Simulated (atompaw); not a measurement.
**Building the PAW (atompaw) potential for actinium (Ac) (LDA (PW92), scalar-relativistic).**

| Item | Value |
| --- | --- |
| Element | actinium |
| Generator | atompaw 4.2.0.5 |
| Type | PAW |
| Functional | LDA (PW92) |
| Relativity | scalar-relativistic |
| Frozen core | [Xe] 4f14 5d10 |
| Valence charge | 11 |
| Reference configuration | 5f0 6s2 6p6 6d1 7s1.5 7p0 (charge +0.5) |
| Partial waves | 6s (bound): rc 2.40 bohr; 7s (bound): rc 2.15 bohr; 6p (bound): rc 3.00 bohr; 7p (bound, empty): rc 3.00 bohr; 6d (bound): rc 3.00 bohr; 6d channel at 0.95 Ry: rc 3.00 bohr; 5f (bound, empty): rc 1.90 bohr; 5f channel at 0.25 Ry: rc 1.90 bohr |
| Local potential | troulliermartins scheme with l = 4 at 0 Ry, radius 2.40 bohr |
| Core correction | smooth core density matched at 2.45 bohr |
| Augmentation charge | besselshape compensation charge, radius 2.55 bohr; PAW radius 3.00 bohr; waves and projectors: custom polynom2 7 10 vanderbiltortho |

Poles of the logarithmic derivatives, all-electron (AE) and pseudo (PS). s: poles at -3.1, 2.8 (AE) and -3.1, 2.9 (PS) Ry. p: poles at -1.3, 4.6 (AE) and -1.3, 1.4 (PS) Ry. d: poles at 0.9 (AE) and 0.9, 4.4 (PS) Ry. f: poles at 0.0, 4.1 (AE) and 0.0, 4.2 (PS) Ry. Test radius 3.01 bohr.

* Cutoffs needed: 21 Ry and 45 Ry (the cutoffs (Ry, on a coarse ladder) from which the occupation-weighted sum of valence levels, in a spherical-Bessel basis at the reference potential, stays within 10 and 1 mRy of its value at 400 Ry)
* Ghost test: ghost state, extra bound levels that the all-electron valence spectrum of the same l lacks: s at -80.6 eV; a true bound ghost makes a file unfit for plane-wave use (spherical-Bessel basis up to 400 Ry, 20 bohr box)
* Lowest eigenvalue of the overlap operator: 0.22 (s channel)
* Overlap eigenvalues printed by atompaw (projector basis): 0.00486, 0.447, 0.456, 2.27, 429, 1.02e+03, 2.27e+03, 1.1e+04
* Share of each valence orbital outside the PAW sphere: 6s 1 %, 7s 82 %, 6p 7 %, 7p 94 %, 6d 54 %, 5f 16 %

The atompaw run behind this took 10 s of wall time on one thread (processor not recorded).
